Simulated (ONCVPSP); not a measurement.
# Logarithmic derivatives: Os, ONCV

- Element: osmium
- Generator: ONCVPSP 4.0.1
- Type: optimised norm-conserving Vanderbilt (ONCV)
- Functional: PW91
- Relativity: scalar-relativistic
- Frozen core: [Kr] 4d10 4f14
- Valence charge: 16
- Reference configuration: 5s2 5p6 5d5 (charge +3)
- Partial waves: 5s: rc 1.50 bohr, ncon 3, nbas 6, qcut 8.7 1/bohr, 3 projectors, debl 1.4 Ha; 5p: rc 1.70 bohr, ncon 4, nbas 8, qcut 7.2 1/bohr, 2 projectors, debl 2.3 Ha; 5d: rc 2.30 bohr, ncon 3, nbas 8, qcut 8.1 1/bohr, 2 projectors, debl 4.65 Ha
- Local potential: polynomial inside 1.20 bohr (lpopt 5, dvloc0 1 Ha)
- Core correction: Teter function, fcfact 3.25, rcfact 1.4

In the s channel the program set the typed energies aside and used -4.496, 0.050, 1.450 Ha. In the p channel the program set the typed energies aside and used -2.990, 0.250 Ha.

The phase is arctan(r·R′/R) of the radial function R(r), unwrapped; energies in Ha, scanned from -6 to 5 Ha. A pole is an energy at which the radial function vanishes at the test radius. The pseudo phase is shifted by a multiple of π to meet the all-electron one at the reference energy, and phase errors are pseudo minus all-electron; the curves can meet again beyond the range given. Levels narrower than the energy grid can be missing from the lists of poles.

```
channel  radius (bohr)  reference energy (Ha)  poles, all-electron  poles, pseudo  unbroken range about the reference energy with phases within 0.05 rad  phase error 1 Ha above the reference energy (rad)
      s           1.52                  -4.50                -3.75          -3.75                                                        the whole range                                             -0.000
      p           1.73                  -2.99                -2.38          -2.38                                                        the whole range                                             -0.000
      d           2.33                  -1.29          -0.95, 3.31    -0.95, 3.31                                                        the whole range                                             +0.000
```

Phases in the d channel:

```tsv
E (Ha)	all-electron	pseudo
-5.96	1.411	1.411
-5.68	1.405	1.405
-5.40	1.399	1.399
-5.12	1.392	1.392
-4.84	1.384	1.384
-4.56	1.374	1.374
-4.28	1.364	1.364
-4.00	1.351	1.351
-3.72	1.336	1.336
-3.44	1.317	1.317
-3.16	1.293	1.293
-2.88	1.261	1.261
-2.60	1.214	1.214
-2.32	1.139	1.139
-2.04	0.991	0.991
-1.76	0.564	0.564
-1.48	-0.721	-0.721
-1.20	-1.374	-1.374
-0.92	-1.587	-1.587
-0.64	-1.710	-1.710
-0.36	-1.820	-1.820
-0.08	-1.960	-1.960
0.20	-2.197	-2.197
0.48	-2.720	-2.720
0.76	-3.586	-3.586
1.04	-4.114	-4.114
1.32	-4.345	-4.345
1.60	-4.465	-4.465
1.88	-4.539	-4.539
2.16	-4.590	-4.590
2.44	-4.628	-4.628
2.72	-4.659	-4.659
3.00	-4.686	-4.686
3.28	-4.710	-4.710
3.56	-4.733	-4.733
3.84	-4.756	-4.756
4.12	-4.780	-4.780
4.40	-4.808	-4.808
4.68	-4.841	-4.841
4.96	-4.886	-4.886
```

Time and hardware: the ONCVPSP run behind this took 5.8 s of wall time on one thread (processor not recorded).
